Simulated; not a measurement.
Reaction (ligand exchange at a Ge–C bond): `N[C](=O)[GeH2][OH]` + `N[SiH](O)Cl` → `[OH][GeH2][NH][SiH](O)Cl` + `NC=O`

Computed with an electronic-structure code on PBE0-D4/def2-TZVP structures; ΔE is electronic, products minus reactants. CCSD(T)/CBS is the MP2 limit (def2-TZVPP, def2-QZVPP) plus CCSD(T) − MP2 in def2-TZVPP, frozen cores. This one scheme is used for every species. DFT in def2-TZVPP. For Ge outer-core shells are correlated without core-valence functions, which leaves a few kJ/mol of doubt a bond. Scalar relativity is left out up to krypton. One conformer a species, not always the lowest.

```
             level  ΔE (kJ/mol)
           PBE0-D4        -46.6
           ωB97X-V        -50.3
            r2SCAN        -44.3
SCS-MP2/def2-QZVPP        -56.1
```

(1) What does CCSD(T)/CBS give? (Estimate.)

Largest T1 diagnostic among the species: 0.016.

Results:

(1) Computed: -51.5 kJ/mol. The listed levels differ from it by 4.9, 1.2, 7.2, -4.6 kJ/mol.

The D4 term adds −6.2 kJ/mol with B3LYP and −3.6 kJ/mol with PBE0; it sums over pairs of atoms, weighted by their polarisabilities, and B3LYP, whose exchange is more repulsive, gets the larger term. From PBE to PBE0 (25 % exact exchange), in def2-TZVPP and without D4, ΔE moves by −6.4 kJ/mol. In def2-TZVPP, CCSD(T) changes the Hartree–Fock value by +6.3 kJ/mol (the triples alone add +1.1 kJ/mol) and MP2 changes it by +3.7 kJ/mol.

B3LYP here is the variant with VWN-RPA as its local correlation; programs differ in this.

CCSD(T)/CBS has its own doubt, a few kJ/mol and more with outer-core shells, so smaller differences from it don't rank the levels.

Wall-clock times of runs on species here (6 to 12 atoms): PBE0-D4/def2-TZVPP single point (4 runs), 0.3 to 4.1 s each on 2 to 4 threads, plus one NVIDIA H100 GPU for one of the runs; PBE0-D4/def2-TZVP vibrational analysis (3 runs), 7 s to 2.2 min each on 2 to 4 threads. They ran on various AMD EPYC and Intel Xeon processors (where recorded). Some hosts and some GPUs were shared with other jobs. The program was a development build.
